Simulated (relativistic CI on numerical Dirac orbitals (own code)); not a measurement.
**Am2+: what numerical and physical settings do to a radial Dirac CI calculation**

Reference input:

```
atom Am  Z=95  charge=2  electrons=93
nucleus A=243  rms_radius_fm=5.9048
hamiltonian dirac-coulomb  breit=on  qed=on  c_scale=1
orbitals kli  potential=per-configuration
slater_scale 1
correlation none
mixing on
grid step=0.0125 r_max=86.5
scf mixing=0.4 start=green max_iterations=150 tolerance=2e-08 node_fill=0.05
configurations
  [Rn] 5f7
end
```

Computed lowest total energy -30409.13276 Ha, first excitation 22327.5 cm⁻¹, 14 SCF steps. Runs with settings changed; * marks those that are bad on purpose:

| Changed | Outcome | Lowest level | ΔE (Ha) | First excitation (cm⁻¹) | SCF steps | Message |
| --- | --- | --- | --- | --- | --- | --- |
| grid step 0.04 | converged | 5f7 8S°_7/2 | 0.000937 | 22327.5 | 13 |  |
| SCF tolerance 1e-06 | converged | 5f7 8S°_7/2 | -5.82e-08 | 22327.5 | 12 |  |
| iteration limit 30 | converged | 5f7 8S°_7/2 | 0 | 22327.5 | 14 |  |
| SCF tolerance 0.01 * | converged | 5f7 8S°_7/2 | -0.000215 | 22355.2 | 8 |  |
| iteration limit 1 * | not converged |  |  |  | 1 | SCF of 1s2 2s2 2p6 3s2 3p6 3d10 4s2 4p6 4d10 4f14 5s2 5p6 5d10 5f7 6s2 6p6 did not converge |

With so few configurations and no correlation, terms lie too far apart (by 10 to 50 % near neutrality), their order can be wrong, and levels of other configurations are missing.
